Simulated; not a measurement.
Values are calculated unless marked as measured or tabulated.
All-electron atom: the bohrium ion Bh16+ in [Rn] 5f5 (the NIST ground configuration). Level of theory: Dirac Kohn-Sham, Wu-Cohen GGA, spin-unpolarised, spherical densities, finite nucleus; open shells fill j = l - 1/2 first; Fermi nuclear charge, rms radius 5.97 fm (estimated from 0.836 A^(1/3) + 0.57 fm) (a radial shooting solver on a logarithmic mesh with Libxc functionals).

Unscreened Slater integrals over Kohn-Sham orbitals (eV). Large and small components are both included. Empty in this configuration: 5f7/2.

F0(6p3/2,6p3/2): 21.986
F2(6p3/2,6p3/2): 12.101
F0(6p3/2,6p1/2): 23.235
G2(6p3/2,6p1/2): 11.317
F0(6p3/2,5f5/2): 25.524
F2(6p3/2,5f5/2): 10.499
G2(6p3/2,5f5/2): 4.1421
G4(6p3/2,5f5/2): 3.5797
F0(6p3/2,6s1/2): 23.622
G1(6p3/2,6s1/2): 13.593
F0(6p3/2,5f7/2): 25.433
F2(6p3/2,5f7/2): 10.605
G2(6p3/2,5f7/2): 4.3294
G4(6p3/2,5f7/2): 3.7111
F0(6p1/2,6p1/2): 24.909
F0(6p1/2,5f5/2): 28.049
G2(6p1/2,5f5/2): 6.9224
F0(6p1/2,6s1/2): 25.436
G1(6p1/2,6s1/2): 17.740
F0(6p1/2,5f7/2): 27.927
G4(6p1/2,5f7/2): 5.7086
F0(5f5/2,5f5/2): 34.632
F2(5f5/2,5f5/2): 17.925
F4(5f5/2,5f5/2): 12.107
F0(5f5/2,6s1/2): 28.921
G3(5f5/2,6s1/2): 6.9427
F0(5f5/2,5f7/2): 34.359
F2(5f5/2,5f7/2): 17.791
F4(5f5/2,5f7/2): 12.016
G2(5f5/2,5f7/2): 17.739
G4(5f5/2,5f7/2): 11.986
G6(5f5/2,5f7/2): 8.9777
F0(6s1/2,6s1/2): 26.014
F0(6s1/2,5f7/2): 28.787
G3(6s1/2,5f7/2): 7.1758
F0(5f7/2,5f7/2): 34.094
F2(5f7/2,5f7/2): 17.671
F4(5f7/2,5f7/2): 11.939
F6(5f7/2,5f7/2): 8.9422

Timing: the run behind this needed 0.25 s (wall time) on one thread of Arm Neoverse N1. The host was shared with other jobs.
